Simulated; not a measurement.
Results of a calculation; reference values are marked as such.
Isoelectronic series with 39 electrons, each ion in its NIST ground configuration. Code: a radial shooting solver on a logarithmic mesh with Libxc functionals. Model: Dirac Kohn-Sham, LDA (Slater exchange, Perdew-Wang correlation), spin-unpolarised, spherical densities, finite nucleus; open shells fill j = l - 1/2 first; Fermi nuclear charge, rms radius of each element as measured or else 0.836 A^(1/3) + 0.57 fm. Total energies (hartree) and orbital eigenvalues (hartree) (* marks an orbital that is empty in some or all of the ions):

ion    configuration  E (hartree)     5p1/2*     5s1/2*     4d5/2*      4d3/2      4p3/2
Mo3+        [Kr] 4d3  -4043.13170   -0.77136   -0.98817   -1.20990   -1.22053   -2.54281
Rh6+        [Kr] 4d3  -4771.19159   -2.03712   -2.38579   -3.22697   -3.25055   -5.01505
Cd9+        [Kr] 4d3  -5566.31269   -3.74532   -4.22305   -5.90619   -5.94857   -8.14128
Sb12+       [Kr] 4d3  -6429.42752   -5.86984   -6.47650   -9.20196   -9.27043  -11.88354
Xe15+       [Kr] 4d3  -7361.65739   -8.40126   -9.13794  -13.09451  -13.19793  -16.22708
La18+       [Kr] 4d3   -8364.3041  -11.33687  -12.20535  -17.57328  -17.72222  -21.16521
Nd21+       [Kr] 4d3   -9438.8314  -14.67754  -15.68004  -22.63204  -22.83896  -26.69503
Eu24+       [Kr] 4d3  -10586.8427  -18.42640  -19.56546  -28.26697  -28.54636  -32.81586
Dy27+       [Kr] 4d3  -11810.2145  -22.58830  -23.86682  -34.47571  -34.84426  -39.52837
Tm30+       [Kr] 4d3  -13111.0231  -27.16954  -28.59077  -41.25683  -41.73365  -46.83422
Hf33+       [Kr] 4d3  -14491.4527  -32.17774  -33.74507  -48.60960  -49.21634  -54.73584
Re36+       [Kr] 4d3  -15954.1742  -37.62185  -39.33914  -56.53373  -57.29481  -63.23619
Pt39+       [Kr] 4d3  -17501.9631  -43.51222  -45.38346  -65.02930  -65.97209  -72.33879
Tl42+       [Kr] 4d3  -19138.0617  -49.86068  -51.89018  -74.09667  -75.25170  -82.04756
Po45+       [Kr] 4d3  -20865.9981  -56.68070  -58.87283  -83.73641  -85.13757  -92.36686
Fr48+       [Kr] 4d3  -22689.7574  -63.98764  -66.34671  -93.94929  -95.63403  -103.3014
Th51+       [Kr] 4d3  -24614.1467  -71.79906  -74.32972  -104.7361  -106.7457  -114.8562
Np54+       [Kr] 4d3  -26644.9579  -80.13511  -82.84293  -116.0978  -118.4776  -127.0364
Cm57+       [Kr] 4d3  -28787.2267  -89.01869  -91.90672  -128.0355  -130.8350  -139.8479
Es60+       [Kr] 4d3  -31048.6058  -98.47654  -101.5484  -140.5503  -143.8236  -153.2966
No63+       [Kr] 4d3  -33436.8393  -108.5396  -111.7964  -153.6432  -157.4493  -167.3886
Db66+       [Kr] 4d3  -35961.1929  -119.2439  -122.6841  -167.3155  -171.7182  -182.1304
Hs69+       [Kr] 4d3  -38633.8394  -130.6328  -134.2531  -181.5679  -186.6364  -197.5283

Cost: 23 timed runs behind this needed 0.13 to 0.15 s of wall time each (median 0.14 s), on one thread (processor not recorded).
